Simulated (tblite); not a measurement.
Compound: C₅H₁₀BrClSi.
Numbering: `[CH2:1]=[C:2]([Cl:3])[CH2:4][C@H:5]([CH3:6])[SiH2:7][Br:8]` (hydrogens: H9, H10 on C1; H11, H12 on C4; H13 on C5; H14, H15, H16 on C6; H17, H18 on Si7)

Computed with GFN2-xTB (tblite), gas phase: L-BFGS steps from a force-field or distance-geometry start until the largest atomic force falls under 0.01 eV/Å.

Step 8: E = -712.9474 eV
```
atom  x, y, z in Å  |  force x, y, z in eV/Å
C1      2.2005    1.5985   -0.3194   -0.005  -0.036   0.024
C2      1.7440    0.5335    0.3172    0.011   0.009  -0.034
Cl3     2.2532    0.2178    1.9535   -0.063   0.024   0.015
C4      0.8410   -0.5113   -0.2542   -0.009   0.062  -0.044
C5     -0.5406   -0.5994    0.4085   -0.024   0.033   0.060
C6     -1.2869   -1.8131   -0.1467   -0.006   0.019  -0.010
Si7    -1.5766    0.9873    0.2652   -0.029   0.058   0.187
Br8    -1.8084    1.5108   -1.8649    0.040   0.004  -0.175
H9      2.8875    2.2854    0.1428   -0.043   0.033  -0.005
H10     1.9125    1.8038   -1.3367   -0.021  -0.016   0.043
H11     1.3251   -1.4839   -0.1217    0.041   0.000  -0.126
H12     0.7292   -0.3099   -1.3244   -0.006  -0.097   0.041
H13    -0.3865   -0.7586    1.4813    0.040  -0.064   0.012
H14    -0.7181   -2.7206    0.0505   -0.017  -0.037  -0.040
H15    -2.2618   -1.9200    0.3261   -0.005   0.003  -0.020
H16    -1.4328   -1.7310   -1.2263    0.020   0.027   0.113
H17    -0.9536    2.1463    0.8856    0.030  -0.009  -0.020
H18    -2.9363    0.7707    0.7518    0.047  -0.012  -0.021
```

Step 9: E = -712.9508 eV
```
atom  x, y, z in Å  |  force x, y, z in eV/Å
C1      2.1982    1.5990   -0.3213   -0.012  -0.048   0.055
C2      1.7414    0.5352    0.3169    0.007  -0.044  -0.026
Cl3     2.2436    0.2149    1.9579   -0.063   0.057  -0.053
C4      0.8406   -0.5111   -0.2560   -0.026   0.059  -0.032
C5     -0.5382   -0.6018    0.4140   -0.031   0.071   0.038
C6     -1.2863   -1.8133   -0.1448   -0.001   0.051  -0.011
Si7    -1.5745    0.9898    0.2711    0.000  -0.005   0.103
Br8    -1.8043    1.5090   -1.8667    0.052  -0.016  -0.098
H9      2.8839    2.2845    0.1439   -0.032   0.058  -0.016
H10     1.9083    1.8038   -1.3387   -0.004  -0.019   0.064
H11     1.3250   -1.4839   -0.1250    0.050   0.010  -0.129
H12     0.7257   -0.3106   -1.3271   -0.007  -0.092   0.079
H13    -0.3758   -0.7660    1.4860    0.011  -0.044  -0.029
H14    -0.7178   -2.7222    0.0482   -0.038  -0.026  -0.034
H15    -2.2624   -1.9167    0.3266    0.006  -0.020  -0.022
H16    -1.4305   -1.7252   -1.2245    0.016   0.018   0.122
H17    -0.9481    2.1517    0.8815    0.021  -0.011  -0.008
H18    -2.9375    0.7690    0.7462    0.053   0.000  -0.006
```

Step 10: E = -712.9534 eV
```
atom  x, y, z in Å  |  force x, y, z in eV/Å
C1      2.1964    1.5989   -0.3219   -0.011  -0.034   0.060
C2      1.7396    0.5356    0.3163    0.002  -0.068  -0.010
Cl3     2.2350    0.2138    1.9605   -0.056   0.072  -0.080
C4      0.8399   -0.5103   -0.2575   -0.031   0.021  -0.006
C5     -0.5367   -0.6026    0.4188   -0.017   0.064   0.013
C6     -1.2857   -1.8127   -0.1429    0.004   0.057   0.011
Si7    -1.5729    0.9920    0.2772    0.027  -0.039  -0.012
Br8    -1.8001    1.5071   -1.8697    0.063  -0.038  -0.002
H9      2.8804    2.2848    0.1444   -0.024   0.069  -0.018
H10     1.9050    1.8034   -1.3390    0.006  -0.021   0.066
H11     1.3257   -1.4835   -0.1301    0.044   0.019  -0.113
H12     0.7228   -0.3127   -1.3281   -0.017  -0.064   0.068
H13    -0.3673   -0.7726    1.4892   -0.009  -0.022  -0.042
H14    -0.7183   -2.7238    0.0457   -0.049  -0.006  -0.022
H15    -2.2629   -1.9145    0.3265    0.008  -0.032  -0.014
H16    -1.4286   -1.7202   -1.2212    0.007   0.019   0.084
H17    -0.9433    2.1558    0.8783    0.018  -0.004   0.007
H18    -2.9376    0.7677    0.7418    0.036   0.007   0.012
```

Step 11: E = -712.9556 eV
```
atom  x, y, z in Å  |  force x, y, z in eV/Å
C1      2.1949    1.5983   -0.3213   -0.005  -0.006   0.046
C2      1.7382    0.5348    0.3155   -0.001  -0.058   0.003
Cl3     2.2270    0.2144    1.9610   -0.041   0.068  -0.062
C4      0.8386   -0.5097   -0.2584   -0.020  -0.026   0.014
C5     -0.5357   -0.6022    0.4228    0.006   0.025  -0.009
C6     -1.2851   -1.8111   -0.1408    0.002   0.039   0.032
Si7    -1.5712    0.9932    0.2821    0.044  -0.041  -0.100
Br8    -1.7954    1.5049   -1.8723    0.070  -0.055   0.070
H9      2.8769    2.2864    0.1444   -0.022   0.064  -0.012
H10     1.9025    1.8026   -1.3378    0.009  -0.020   0.050
H11     1.3271   -1.4826   -0.1366    0.031   0.015  -0.085
H12     0.7201   -0.3157   -1.3279   -0.032  -0.024   0.023
H13    -0.3607   -0.7784    1.4909   -0.022  -0.001  -0.031
H14    -0.7198   -2.7250    0.0433   -0.047   0.015  -0.007
H15    -2.2630   -1.9134    0.3261    0.001  -0.034   0.000
H16    -1.4269   -1.7159   -1.2171   -0.003   0.027   0.023
H17    -0.9392    2.1589    0.8758    0.015   0.001   0.017
H18    -2.9369    0.7668    0.7385    0.017   0.011   0.027
```

Task: Estimate the geometry and energy of step 12. (The exact step hangs on the optimiser's Hessian estimate; all steps are aligned on step 11, rigid shifts and turns removed.)

Result: E = -712.9573 eV, largest force 0.134 eV/Å
```
atom  x, y, z in Å  |  force x, y, z in eV/Å
C1      2.1935    1.5976   -0.3198    0.000   0.021   0.022
C2      1.7371    0.5331    0.3148   -0.002  -0.025   0.007
Cl3     2.2197    0.2161    1.9603   -0.021   0.051  -0.016
C4      0.8373   -0.5097   -0.2590    0.001  -0.054   0.016
C5     -0.5347   -0.6016    0.4258    0.023  -0.022  -0.020
C6     -1.2846   -1.8091   -0.1386   -0.009   0.010   0.032
Si7    -1.5691    0.9936    0.2844    0.045  -0.022  -0.124
Br8    -1.7903    1.5020   -1.8731    0.071  -0.059   0.092
H9      2.8737    2.2889    0.1441   -0.023   0.049   0.000
H10     1.9007    1.8016   -1.3357    0.007  -0.018   0.025
H11     1.3288   -1.4816   -0.1434    0.019  -0.003  -0.053
H12     0.7173   -0.3185   -1.3271   -0.045   0.013  -0.024
H13    -0.3559   -0.7829    1.4916   -0.029   0.018  -0.005
H14    -0.7220   -2.7256    0.0412   -0.034   0.026   0.009
H15    -2.2631   -1.9132    0.3258   -0.010  -0.026   0.017
H16    -1.4257   -1.7118   -1.2134   -0.013   0.033  -0.029
H17    -0.9358    2.1611    0.8740    0.008  -0.006   0.019
H18    -2.9357    0.7663    0.7363    0.013   0.014   0.033
```

The energy changes by -0.0017 eV. The first-order estimate −F·Δx gives -0.0024 eV and the mean of the old and new forces, exact on a quadratic surface, -0.0017 eV. The step makes an angle of 61° with the force vector and moves no atom by more than 0.008 Å.

The cost below is that of the whole relaxation. Time: 1.2 s of wall time. Hardware: one thread, Intel Xeon at 2.70 GHz (x86_64), no GPU (shared host).
